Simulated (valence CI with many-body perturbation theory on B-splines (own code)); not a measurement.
## E1 line list for Hs²⁷⁺

Calculated by relativistic CI+MBPT: three valence electrons over a frozen Dirac-Fock core [Xe] 4f14 5d10, radial functions for each j: 7 s, 7 p, 7 d, 7 f, 4 g, 2 h, with the one-electron correlation potential Σ1, the two-electron term Σ2, the three-electron term Σ3, Breit, model QED; selected CI, second order for the rest, scaled by the run's own slope (own B-spline code, finite nucleus).

The last digits are not significant, and no measured levels were compared; by estimate large intervals hold to a few tenths of a per cent, small ones and those within an open d or f shell to about a per cent. Excitations out of the core, of the other parity, are not computed and may begin above about 146 eV (a cautious bound); beyond it only levels of the ground parity were kept, without lifetimes. The start configuration was taken from a lighter ion of the sequence.

Lines 51 to 100 of 600 in falling wavelength, among levels below 146.02 eV, chosen from the strongest by gf and those to the six lowest levels. Wavelengths and rates use the calculated energies. Electric multipoles are in the length gauge, E1 and E2 with the static RPA response of the core. Weak lines are less certain than strong ones. Lines between different terms over intervals too small for the method are left out, as are lines whose strength nearly cancels. Where a level lies close to another of its J and parity, the split of strength between their lines is uncertain. The highest levels of a list are the least certain.

Levels are named by their leading jj configuration (3d3/2^4 stands for four electrons in 3d with j = 3/2), which in mixed levels can hold well under half, so a name can repeat and another be missing. Letters in brackets count levels of one name in rising energy.

| λ vac (Å) | Upper | Lower | A (s⁻¹) | S (a.u.) with core polarisation | S without |
| --- | --- | --- | --- | --- | --- |
| 281.9 | (5f7/2^2 6p1/2) J=7/2 | (5f7/2^2 6s) J=7/2 | 3.43e+09 | 3.03e-01 | 4.47e-01 |
| 281.7 | (5f5/2 5f7/2 6p1/2) J=13/2 | (5f5/2 5f7/2 6s) J=11/2 [b] | 7.60e+09 | 1.18e+00 | 1.73e+00 |
| 281.7 | (5f7/2^2 6p1/2) J=11/2 | (5f7/2^2 6s) J=11/2 | 4.37e+09 | 5.78e-01 | 8.54e-01 |
| 281.0 | (5f5/2 5f7/2 6p1/2) J=5/2 [b] | (5f5/2 5f7/2 6s) J=3/2 [b] | 2.32e+09 | 1.52e-01 | 2.24e-01 |
| 280.8 | (5f5/2^2 6p1/2) J=1/2 | (5f5/2^2 6s) J=1/2 | 1.06e+10 | 2.31e-01 | 3.41e-01 |
| 280.7 | (5f7/2 6s 6p1/2) J=9/2 | (5f5/2 5f7/2^2) J=7/2 [b] | 2.79e+09 | 3.05e-01 | 4.52e-01 |
| 280.5 | (5f7/2^2 6p1/2) J=3/2 | (5f7/2^2 6s) J=3/2 | 2.30e+09 | 1.00e-01 | 1.47e-01 |
| 280.2 | (5f5/2 5f7/2 6p1/2) J=5/2 [a] | (5f5/2 5f7/2 6s) J=5/2 [a] | 3.51e+09 | 2.29e-01 | 3.37e-01 |
| 280.0 | (5f5/2^2 6p1/2) J=9/2 | (5f5/2^2 6s) J=7/2 | 8.38e+09 | 9.08e-01 | 1.34e+00 |
| 279.9 | (5f5/2 6s 6p1/2) J=5/2 [a] | (5f5/2^3) J=5/2 | 5.34e+07 | 3.47e-03 | 5.17e-03 |
| 279.7 | (5f5/2 5f7/2 6p1/2) J=3/2 [a] | (5f5/2 5f7/2 6s) J=5/2 [b] | 9.14e+09 | 3.95e-01 | 5.83e-01 |
| 279.6 | (5f5/2 5f7/2 6p1/2) J=3/2 [a] | (5f5/2 5f7/2 6s) J=3/2 [a] | 3.33e+09 | 1.44e-01 | 2.12e-01 |
| 279.4 | (5f5/2 5f7/2 6p1/2) J=9/2 [a] | (5f5/2 5f7/2 6s) J=7/2 [a] | 6.83e+08 | 7.35e-02 | 1.08e-01 |
| 278.3 | (5f5/2 5f7/2 6p1/2) J=9/2 [b] | (5f5/2 5f7/2 6s) J=7/2 [b] | 3.77e+09 | 4.01e-01 | 5.90e-01 |
| 278.2 | (5f5/2 5f7/2 6p1/2) J=3/2 [b] | (5f5/2 5f7/2 6s) J=1/2 | 4.80e+09 | 2.04e-01 | 3.01e-01 |
| 278.2 | (5f5/2 5f7/2 6p1/2) J=11/2 [a] | (5f5/2 5f7/2 6s) J=9/2 [a] | 4.92e+09 | 6.27e-01 | 9.23e-01 |
| 278.0 | (5f7/2^2 6p1/2) J=5/2 | (5f7/2^2 6s) J=3/2 | 7.71e+09 | 4.91e-01 | 7.23e-01 |
| 277.8 | (5f7/2 6s 6p1/2) J=9/2 | (5f5/2 5f7/2^2) J=7/2 [a] | 1.96e+09 | 2.08e-01 | 3.08e-01 |
| 277.7 | (5f5/2 5f7/2 6p1/2) J=9/2 [a] | (5f5/2 5f7/2 6s) J=9/2 [a] | 4.95e+09 | 5.23e-01 | 7.72e-01 |
| 277.6 | (5f5/2 6p1/2 6p3/2) J=7/2 [a] | (5f5/2 6s 6p3/2) J=9/2 | 7.18e+08 | 6.07e-02 | 9.11e-02 |
| 277.5 | (5f5/2 5f7/2 6p1/2) J=11/2 [b] | (5f5/2 5f7/2 6s) J=11/2 [b] | 4.66e+09 | 5.91e-01 | 8.73e-01 |
| 277.4 | (5f5/2^2 6p1/2) J=5/2 | (5f5/2^2 6s) J=3/2 | 8.17e+09 | 5.16e-01 | 7.61e-01 |
| 277.2 | (5f7/2^2 6p1/2) J=9/2 | (5f7/2^2 6s) J=7/2 | 8.31e+09 | 8.74e-01 | 1.29e+00 |
| 277.1 | (5f7/2 6s 6p1/2) J=5/2 | (5f5/2 5f7/2^2) J=7/2 [b] | 2.88e+09 | 1.82e-01 | 2.71e-01 |
| 276.5 | (5f7/2^2 6p1/2) J=13/2 | (5f7/2^2 6s) J=11/2 | 8.18e+09 | 1.19e+00 | 1.76e+00 |
| 276.4 | (5f5/2 5f7/2 6p1/2) J=7/2 [a] | (5f5/2 5f7/2 6s) J=7/2 [a] | 5.24e+09 | 4.37e-01 | 6.45e-01 |
| 276.3 | (6s 6p1/2^2) J=1/2 | (6s^2 6p1/2) J=1/2 | 9.36e+09 | 1.95e-01 | 2.92e-01 |
| 276.2 | (5f7/2 6s 6p1/2) J=7/2 [b] | (5f5/2 5f7/2^2) J=7/2 [b] | 3.12e+09 | 2.60e-01 | 3.87e-01 |
| 276.0 | (5f5/2 6p1/2 6p3/2) J=3/2 [b] | (5f5/2 6s 6p3/2) J=5/2 [b] | 1.68e+09 | 6.96e-02 | 1.06e-01 |
| 275.7 | (5f5/2 5f7/2 6p1/2) J=11/2 [a] | (5f5/2 5f7/2 6s) J=11/2 [a] | 6.21e+09 | 7.71e-01 | 1.14e+00 |
| 275.3 | (5f5/2 5f7/2 6p1/2) J=9/2 [a] | (5f5/2 5f7/2 6s) J=11/2 [a] | 7.09e+09 | 7.31e-01 | 1.08e+00 |
| 274.8 | (5f5/2 5f7/2 6p1/2) J=7/2 [a] | (5f5/2 5f7/2 6s) J=9/2 [a] | 1.85e+09 | 1.52e-01 | 2.24e-01 |
| 274.8 | (5f5/2^2 6p1/2) J=3/2 | (5f5/2^2 6s) J=5/2 | 1.20e+10 | 4.91e-01 | 7.25e-01 |
| 274.8 | (5f5/2 5f7/2 6p1/2) J=9/2 [b] | (5f5/2 5f7/2 6s) J=9/2 [b] | 5.40e+09 | 5.53e-01 | 8.16e-01 |
| 274.8 | (5f5/2 5f7/2 6p1/2) J=7/2 [b] | (5f5/2 5f7/2 6s) J=7/2 [b] | 4.47e+09 | 3.66e-01 | 5.40e-01 |
| 274.7 | (5f5/2 5f7/2 6p1/2) J=13/2 | (5f5/2 5f7/2 6s) J=13/2 | 6.43e+09 | 9.21e-01 | 1.36e+00 |
| 274.3 | (5f7/2 6s 6p1/2) J=5/2 | (5f5/2 5f7/2^2) J=7/2 [a] | 2.03e+09 | 1.24e-01 | 1.85e-01 |
| 274.3 | (5f7/2^2 6p1/2) J=11/2 | (5f7/2^2 6s) J=13/2 | 1.05e+10 | 1.29e+00 | 1.90e+00 |
| 274.1 | (5f5/2 5f7/2 6p1/2) J=1/2 | (5f5/2 5f7/2 6s) J=3/2 [a] | 4.77e+09 | 9.69e-02 | 1.43e-01 |
| 273.8 | (5f7/2 6p1/2 6p3/2) J=7/2 [a] | (5f7/2 6s 6p3/2) J=5/2 [a] | 6.57e+08 | 5.32e-02 | 7.93e-02 |
| 273.7 | (5f7/2^2 6p1/2) J=7/2 | (5f7/2^2 6s) J=9/2 | 1.16e+10 | 9.41e-01 | 1.39e+00 |
| 273.4 | (5f5/2 5f7/2 6p1/2) J=5/2 [a] | (5f5/2 5f7/2 6s) J=7/2 [a] | 7.40e+09 | 4.48e-01 | 6.61e-01 |
| 273.4 | (5f7/2^2 6p1/2) J=3/2 | (5f7/2^2 6s) J=5/2 | 1.29e+10 | 5.22e-01 | 7.71e-01 |
| 273.4 | (5f7/2 6s 6p1/2) J=7/2 [b] | (5f5/2 5f7/2^2) J=7/2 [a] | 2.30e+09 | 1.85e-01 | 2.76e-01 |
| 273.2 | (5f5/2^2 6p1/2) J=7/2 | (5f5/2^2 6s) J=9/2 | 1.08e+10 | 8.66e-01 | 1.28e+00 |
| 272.9 | (5f5/2 6p1/2 6p3/2) J=5/2 [a] | (5f5/2 6s 6p3/2) J=3/2 [a] | 1.89e+09 | 1.14e-01 | 1.69e-01 |
| 272.8 | (5f5/2 5f7/2 6p1/2) J=5/2 [b] | (5f5/2 5f7/2 6s) J=5/2 [b] | 6.52e+09 | 3.92e-01 | 5.78e-01 |
| 272.8 | (5f5/2 5f7/2 6p1/2) J=5/2 [b] | (5f5/2 5f7/2 6s) J=3/2 [a] | 4.82e+09 | 2.89e-01 | 4.27e-01 |
| 272.3 | (5f5/2 5f7/2 6p1/2) J=7/2 [b] | (5f5/2 5f7/2 6s) J=5/2 [a] | 3.65e+09 | 2.91e-01 | 4.29e-01 |
| 272.3 | (5f7/2^2 6p1/2) J=1/2 | (5f7/2^2 6s) J=1/2 | 1.54e+10 | 3.06e-01 | 4.51e-01 |

Run time: the run behind this took 3.3 min on one thread of Arm Neoverse N1. The host was shared with other jobs.
